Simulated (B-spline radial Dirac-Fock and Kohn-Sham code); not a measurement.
X-ray scattering factor of Cf¹⁹⁺

System: the Cf¹⁹⁺ ion, configuration 1s2 2s2 2p6 3s2 3p6 3d10 4s2 4p6 4d10 4f14 5s2 5p6 5d10 6s1.

These are calculated numbers from a radial finite-basis atomic code; the model is relativistic Hartree-Fock (Dirac-Fock) wave functions, averaged over the configuration. f₀ is the Fourier transform of the spherical electron density, S the Waller-Hartree incoherent function, and s = sin θ/λ. The electron scattering factor follows from the Mott-Bethe formula f_e = 0.023934 Å⁻¹·(Z − f₀)/s².

```
s (Å⁻¹)      f₀       S  f_e (Å)
      0  79.000   0.000        –
   0.05  78.730   0.243  184.482
    0.1  77.932   0.945   48.030
   0.15  76.641   2.032   22.720
    0.2  74.911   3.403   13.815
   0.25  72.812   4.953    9.646
    0.3  70.421   6.595    7.334
   0.35  67.821   8.265    5.896
    0.4  65.091   9.930    4.923
   0.45  62.305  11.574    4.219
    0.5  59.526  13.195    3.683
    0.6  54.186  16.366    2.913
    0.7  49.344  19.432    2.377
    0.8  45.101  22.376    1.978
    0.9  41.444  25.180    1.671
      1  38.291  27.829    1.429
    1.1  35.542  30.297    1.235
    1.2  33.101  32.562    1.079
    1.4  28.865  36.483    0.844
    1.6  25.249  39.764    0.680
    1.8  22.172  42.646    0.560
      2  19.638  45.276    0.469
    2.5  15.456  51.090    0.316
      3  13.188  55.931    0.226
    3.5  11.512  59.723    0.169
      4   9.935  62.586    0.132
      5   7.267  66.573    0.087
      6   5.674  69.317    0.061
```

f₀ starts at the number of electrons, 79, and has fallen to half at s ≈ 0.96 Å⁻¹. The sum of ⟨r²⟩ over the electrons is 14.70 bohr². For an ion f_e diverges as s goes to zero, because of the net charge.
